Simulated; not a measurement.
CH8OSi3 can be A, `OC[SiH]1[SiH2][SiH2]1`, or B, `[SiH3][SiH]1OC[SiH2]1`.

Gas-phase electronic energies from the program, PBE0-D4/def2-TZVP geometries. CCSD(T)/CBS adds triple-zeta CCSD(T) − MP2 to the extrapolated MP2 energy (def2 sets, frozen cores). Functionals use def2-TZVPP. B3LYP here is the variant with VWN-RPA as its local correlation; programs differ in this. One conformer a species, not always the lowest.

A:

Z-matrix (Å, degrees):
```
C
Si 1 1.892
O 1 1.416 2 109.3
H 1 1.099 2 108.2 3 122.4
H 1 1.099 2 108.0 3 -122.0
Si 2 2.325 1 119.3 3 -82.0
Si 2 2.331 1 117.1 3 -151.3
H 2 1.485 1 114.2 3 65.2
H 3 0.961 1 108.6 2 -177.5
H 6 1.485 2 118.3 1 0.8
H 6 1.484 2 119.5 1 145.3
H 7 1.484 2 119.9 1 -141.2
H 7 1.486 2 118.1 1 2.6
```

B:

```xyz
13

Si    1.4404   -1.3234    1.4972
Si    0.3713    0.5582    0.6012
O    -1.3043    0.4547    0.6649
C    -1.7793    0.5334   -0.6971
Si   -0.1211    0.6810   -1.6687
H     2.9091   -1.1766    1.2971
H     0.9841   -2.5541    0.7972
H     1.1707   -1.4710    2.9533
H     0.8789    1.7828    1.2891
H    -2.4361    1.4019   -0.8055
H    -2.3607   -0.3622   -0.9353
H     0.0594    1.9445   -2.4330
H     0.1876   -0.4692   -2.5603
```

Which isomer does CCSD(T)/CBS put lower? Give the gap. (Estimate.)

The program gave: B, by 125.0 kJ/mol.

Give E(B) − E(A) in kJ/mol with BLYP-D4, MP2/def2-TZVPP, B3LYP, B2PLYP, CCSD/def2-TZVPP, CCSD(T)/def2-TZVPP, r2SCAN-D4. (Best estimate.)

The calculation gave: BLYP-D4 -127.9, MP2/def2-TZVPP -130.4, B3LYP -128.9, B2PLYP -131.4, CCSD/def2-TZVPP -130.3, CCSD(T)/def2-TZVPP -126.5, r2SCAN-D4 -115.9. None reverses the order clearly.

Does the order hold for the free energy at 298.15 K (harmonic terms from PBE0-D4)? (An estimate is asked.)

The calculation gave: Yes: G(B) − G(A) = -127.2 kJ/mol, for one conformer each. Modes under 60 cm⁻¹, often nearly free rotors, make the harmonic entropy too high.

Largest T1 diagnostic: 0.014.

At CCSD(T), def2-SVP lies +11.4 kJ/mol from the extrapolated value and def2-TZVPP −1.5 kJ/mol. From PBE to PBE0 (25 % exact exchange), in def2-TZVPP and without D4, E(B) − E(A) moves by −5.2 kJ/mol.

Wall times of runs on species here (13 atoms): BLYP-D4/def2-TZVPP single point (2 runs), 1.7 to 1.8 s each; CCSD(T)/def2-SVP single point (2 runs), 3.2 to 3.3 s each; PBE0-D4/def2-TZVPP single point (2 runs), 4.8 to 6.5 s each; PBE0-D4/def2-TZVP relaxation (2 runs), 49 to 51 s each; PBE0-D4/def2-TZVP vibrational analysis (2 runs), 2.2 to 2.5 min each; CCSD(T)/def2-TZVPP single point (2 runs), 4.7 to 5.4 min each. They ran on 4 threads of Arm Neoverse V1 (where recorded). Some hosts were shared, and the program was a development build.
